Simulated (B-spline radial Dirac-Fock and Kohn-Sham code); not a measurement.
**Binding energies of Lr³²⁺**

System: the Lr³²⁺ ion, configuration [Xe] 4f14 5d3; nuclear rms radius 5.9465 fm (A = 266).

Input file task.json (cfg lists n, l and occupation; rrms is the nuclear radius in fm):

```json
{"items": [{
  "Z": 103,
  "q": 32,
  "cfg": [[1, 0, 2], [2, 0, 2], [2, 1, 6], [3, 0, 2], [3, 1, 6], [3, 2, 10], [4, 0, 2], [4, 1, 6], [4, 2, 10], [4, 3, 14], [5, 0, 2], [5, 1, 6], [5, 2, 3]],
  "A": 266,
  "rrms": 5.9465,
  "do": ["binding"]
}]}
```

Launch: `python xray_run.py task.json out`

Method: Dirac-Fock energy differences between relaxed states, corrected for Breit and QED terms. Computed with a radial atomic solver. The model has no electron correlation. Energies are counted from the vacuum level.

All terms are in eV, carry their sign (relaxation lowers the binding energy) and add up to the binding energy; ⟨r⟩ is the mean radius of the orbital in the initial state.

```csv
subshell,−ε (Koopmans),relaxation,Breit,self-energy,vacuum polarisation,binding energy,⟨r⟩ (bohr)
K (1s),155165.8,-100.73,-719.42,-550.57,164.81,153959.9,0.011
L1 (2s),31313.5,-53.77,-95.61,-98.00,28.97,31095.1,0.047
L2 (2p1/2),30335.0,-60.59,-158.40,-15.04,5.21,30106.2,0.037
L3 (2p3/2),23498.4,-51.75,-75.99,-9.12,-0.79,23360.7,0.049
M1 (3s),8987.3,-25.30,-20.27,-23.03,6.93,8925.6,0.123
M2 (3p1/2),8537.3,-27.17,-33.60,-4.18,1.39,8473.8,0.115
M3 (3p3/2),6899.1,-22.63,-15.26,-2.57,-0.25,6858.4,0.136
M4 (3d3/2),6209.5,-26.56,-14.37,1.29,-0.29,6169.6,0.116
M5 (3d5/2),5904.3,-25.15,-9.69,0.55,-0.26,5869.8,0.122
N1 (4s),3161.1,-7.36,-5.38,-6.47,1.96,3143.8,0.264
N2 (4p1/2),2948.9,-7.66,-8.84,-1.06,0.38,2931.7,0.261
N3 (4p3/2),2487.2,-5.76,-3.61,-0.64,-0.09,2477.1,0.298
N4 (4d3/2),2155.4,-6.31,-3.05,0.40,-0.09,2146.4,0.291
N5 (4d5/2),2073.9,-5.79,-1.84,0.21,-0.09,2066.4,0.301
N6 (4f5/2),1641.1,-6.91,-0.76,0.40,-0.07,1633.7,0.281
N7 (4f7/2),1618.0,-6.62,-0.19,0.31,-0.07,1611.4,0.286
O1 (5s),1406.8,-1.06,-1.72,-2.01,0.61,1402.6,0.513
O2 (5p1/2),1307.5,-1.10,-2.67,-0.31,0.12,1303.6,0.521
O3 (5p3/2),1164.5,-0.78,-1.09,-0.18,-0.03,1162.4,0.580
"O4,5 (5d)",1008.7,-0.68,-0.64,0.10,-0.03,1007.4,0.615
```

For the deepest level, K (1s), the Breit terms make up -0.467 % of the binding energy, QED -0.251 % and orbital relaxation -0.065 %.

Spin-orbit splittings: 2p 6745.4 eV, 3p 1615.4 eV, 3d 299.8 eV, 4p 454.6 eV, 4d 80.04 eV, 4f 22.30 eV, 5p 141.2 eV.

Going to the tabulated ground configuration of the next ion removes an electron from O4,5 (5d), computed at 1007.4 eV. NIST lists 1020 ± 4 eV as the ionisation energy of this species (theoretical), +12.56 eV from the computed value. Where a p, d or f shell is open in either ion the computed value averages over both j values and all terms, while the table refers to the lowest levels; that difference holds spin-orbit splitting (largest in heavy or highly charged ions), term energies where several electrons share open shells, and correlation, and it can reach 10 % or more.
